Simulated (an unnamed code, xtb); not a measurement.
**C5H9FSi2: 5 structures ranked**

5 gas-phase structures of C5H9FSi2, from a drawn sample of its isomers (lower ones may exist). Each was relaxed with GFN2-xTB; where two conformers were screened, the lower at r2SCAN-D4/def2-SVP is listed:

A. `C=C[SiH2]C#C[Si@H](C)F`, a singlet
B. `C#C/C=C\[SiH2]C[SiH2]F`, a singlet
C. `C#C[C@@H]1CC[SiH2][Si@H]1F`, a singlet
D. `CC#C[Si@H]1C[Si@@H](F)C1`, a singlet
E. `CC#C[C@@H]1[SiH2]C[Si@H]1F`, a singlet

Problem. Make a reasoned guess at their ranking by r2SCAN-D4/def2-SVP single-point energy.

Solution. Calculated order at r2SCAN-D4/def2-SVP: D (0.0), E (14.1), A (16.7), C (23.5), B (32.6) kcal/mol.

Energies above the lowest of each column, in kcal/mol; the last columns are at B3LYP-D3(BJ)/def2-SVP geometries and were run for some of them only (a dash: not run or not comparable):

```json
{"structure": "D", "GFN2-xTB": "9.8", "HF/STO-3G": "0.0", "r2SCAN-D4/def2-SVP": "0.0", "B3LYP-D3(BJ)/def2-SVP": "0.0", "CCSD(T)/def2-SVP + ΔMP2/def2-TZVPP": "0.0"}
{"structure": "E", "GFN2-xTB": "5.4", "HF/STO-3G": "13.4", "r2SCAN-D4/def2-SVP": "14.1", "B3LYP-D3(BJ)/def2-SVP": "12.1", "CCSD(T)/def2-SVP + ΔMP2/def2-TZVPP": "15.9"}
{"structure": "A", "GFN2-xTB": "19.2", "HF/STO-3G": "24.4", "r2SCAN-D4/def2-SVP": "16.7", "B3LYP-D3(BJ)/def2-SVP": "13.2", "CCSD(T)/def2-SVP + ΔMP2/def2-TZVPP": "12.0"}
{"structure": "C", "GFN2-xTB": "0.0", "HF/STO-3G": "12.7", "r2SCAN-D4/def2-SVP": "23.5", "B3LYP-D3(BJ)/def2-SVP": "–", "CCSD(T)/def2-SVP + ΔMP2/def2-TZVPP": "–"}
{"structure": "B", "GFN2-xTB": "14.5", "HF/STO-3G": "50.4", "r2SCAN-D4/def2-SVP": "32.6", "B3LYP-D3(BJ)/def2-SVP": "–", "CCSD(T)/def2-SVP + ΔMP2/def2-TZVPP": "–"}
```

CCSD(T)/def2-SVP + ΔMP2/def2-TZVPP puts D lowest of those it was run on; GFN2-xTB picks C. CCSD(T)/def2-SVP + ΔMP2/def2-TZVPP orders those it was run on as D (0.0), A (12.0), E (15.9) kcal/mol. Flexible structures stand in one conformer each, not always the lowest. E keeps a small imaginary mode. Frequencies (GFN2-xTB) were run for A, D, E alone. The ΔMP2 step shifts differences by up to 3.7 kcal/mol, which makes them less sure. ΔMP2 is the change of the MP2 energy from the smaller to the larger basis.

Over these structures GFN2-xTB departs from r2SCAN-D4/def2-SVP by 11.0 kcal/mol on average once a common shift is removed. The r2SCAN-D4/def2-SVP energy: about 2.4 s on a shared host (unnamed code).

Hardware for the timed runs behind this: 4 threads of Arm Neoverse V1. The machines were shared with other jobs. The unnamed code was a development build.
